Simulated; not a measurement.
Values are calculated unless marked as measured or tabulated.
Question: Ionisation of the lawrencium ion Lr2+, [Rn] 5f14 7s1, to Lr3+, [Rn] 5f14, under several functionals. Dirac Kohn-Sham, spin-unpolarised, spherical densities, finite nucleus; a radial shooting solver on a logarithmic mesh with Libxc functionals. Known Delta-SCF values: BLYP 22.020 eV; Wu-Cohen GGA 21.682 eV. What does AM05 give, and what is its highest occupied eigenvalue?

Answer: 21.674 eV by Delta-SCF; the 7s1/2 eigenvalue is -18.165 eV. NIST: 21.80 eV (theoretical).

Beside tabulated values, note that spin-unpolarised runs miss the spin-polarisation part of the exchange energy of open shells.

Time and hardware: 16 timed runs behind this took 0.26 to 0.29 s of wall time each (median 0.27 s), on one thread (processor not recorded).
